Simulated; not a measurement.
Values are calculated unless marked as measured or tabulated.
No10+, configuration [Rn] 5f6 (the NIST ground configuration).

Level of theory: Dirac Kohn-Sham, PBE, spin-unpolarised, spherical densities, point nucleus; open shells are shared between the two j in proportion to 2j + 1 (a radial shooting solver on a logarithmic mesh with Libxc functionals).

Energy parts (hartree):
total: -36783.6017
kinetic: 48516.1123
electron-nucleus: -97580.5460
Hartree: 12856.9100
exchange-correlation: -576.0780

Orbitals (lengths in bohr, moments of r in powers of bohr; r(max) is where P^2 peaks; r(90%) holds 90 % of the orbital's charge):
orbital     occ.  eigenvalue (hartree)       <r^4>  r(90%)  <1/r>    r(max)  small-component weight
1s1/2          2             -5519.326   1.095e-07  0.0217  151.4  0.006594                1.64e-01
2s1/2          2             -1079.280  0.00001404  0.0763  39.22   0.04101                3.95e-02
2p1/2          2             -1043.379   7.771e-06  0.0654  38.99   0.02829                3.96e-02
2p3/2          4             -804.5479  0.00001799  0.0810  25.71   0.03865                3.18e-02
3s1/2          2             -286.2213   0.0005001   0.185  14.02    0.1167                1.37e-02
3p1/2          2             -270.0846   0.0004166   0.178  13.87    0.1074                1.37e-02
3p3/2          4             -213.5668   0.0007649   0.207  10.34    0.1277                1.14e-02
3d3/2          4             -189.4558   0.0004709   0.184  10.24   0.09732                1.13e-02
3d5/2          6             -178.8043   0.0005551   0.191  9.621    0.1025                1.07e-02
4s1/2          2             -82.17394    0.009656   0.386  6.001    0.2586                5.19e-03
4p1/2          2             -74.72728    0.009597   0.386  5.873    0.2539                5.07e-03
4p3/2          4             -59.22623     0.01637   0.441  4.666    0.2919                4.19e-03
4d3/2          4             -47.85541     0.01617   0.442  4.495    0.2783                3.97e-03
4d5/2          6             -45.14303     0.01855   0.457  4.275    0.2886                3.77e-03
4f5/2          6             -30.17649     0.01673   0.447  4.044    0.2398                3.43e-03
4f7/2          8             -29.41255     0.01785   0.454  3.961    0.2442                3.35e-03
5s1/2          2             -24.29615      0.1502   0.763  2.746    0.5230                1.85e-03
5p1/2          2             -21.18460      0.1709   0.790  2.630    0.5328                1.74e-03
5p3/2          4             -17.01469      0.2872   0.899  2.175    0.6061                1.42e-03
5d3/2          4             -12.50577      0.4034   0.982  1.976    0.6358                1.21e-03
5d5/2          6             -11.87003      0.4626    1.02  1.892    0.6575                1.14e-03
6s1/2          2              -8.29254       2.353    1.52  1.270     1.040                5.77e-04
6p1/2          2              -7.18420       3.053    1.62  1.181     1.098                5.13e-04
5f5/2    2.57143              -6.66518       1.067    1.26  1.535    0.7345                7.89e-04
5f7/2    3.42857              -6.54106       1.138    1.28  1.505    0.7465                7.66e-04
6p3/2          4              -6.18419       4.965    1.83  1.007     1.248                4.14e-04

The highest occupied level is 6p3/2 at -168.28 eV. For comparison, the ionisation energy in NIST's Atomic Spectra Database is 187 eV (theoretical). In exact Kohn-Sham theory the highest level is minus the ionisation energy, but local and semilocal functionals leave it too shallow, through self-interaction and a potential that decays too fast; potentials with the right tail come closer.

Beside tabulated values, note that spin-unpolarised runs miss the spin-polarisation part of the exchange energy of open shells.

Timing: the run behind this needed 0.32 s (wall time) on one thread (processor not recorded).
